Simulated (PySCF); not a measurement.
In(H)2(Me)(SH2) (CH7InS), SMILES S.[CH3][InH2] (of its parts, which are bonded in the computed structure), neutral, multiplicity 1.

Coordinates come from a PBE-D3(BJ)/def2-SVP optimisation. The def2 effective core potentials stand for the cores of In; spin–orbit coupling is left out.

Two levels are set side by side: PBE/def2-TZVP (PySCF) and B3LYP/def2-TZVP (PySCF). Same geometry, gas phase. Differences are taken from unrounded values.

```json
[
 {"quantity": "orbital gap (eV)", "B3LYP": "6.13"},
 {"quantity": "highest occupied level (eV)", "B3LYP": "-6.91"},
 {"quantity": "lowest empty level (eV)", "B3LYP": "-0.78"},
 {"quantity": "dipole moment (D)", "B3LYP": "2.83"},
 {"quantity": "mean polarisability (bohr³)", "B3LYP": "77.2"}
]
```

Question: What does PBE give, and how far is it from B3LYP? (The exact figures need the calculation; the answer reports its results.)

Answer: 
```tsv
quantity	PBE	PBE minus B3LYP
orbital gap (eV)	4.50	-1.63
highest occupied level (eV)	-5.97	0.94
lowest empty level (eV)	-1.48	-0.70
dipole moment (D)	2.88	0.05
mean polarisability (bohr³)	79.5	2.4
```

Without exact exchange PBE keeps part of each electron's self-repulsion, which lifts occupied levels and narrows the gap. PBE's more diffuse valence density responds more strongly to a field. Differences between two approximate levels are no errors against the true value.

Rough cost on one machine, each run with all the roots and properties that it gave: B3LYP against PBE within a factor of 2.
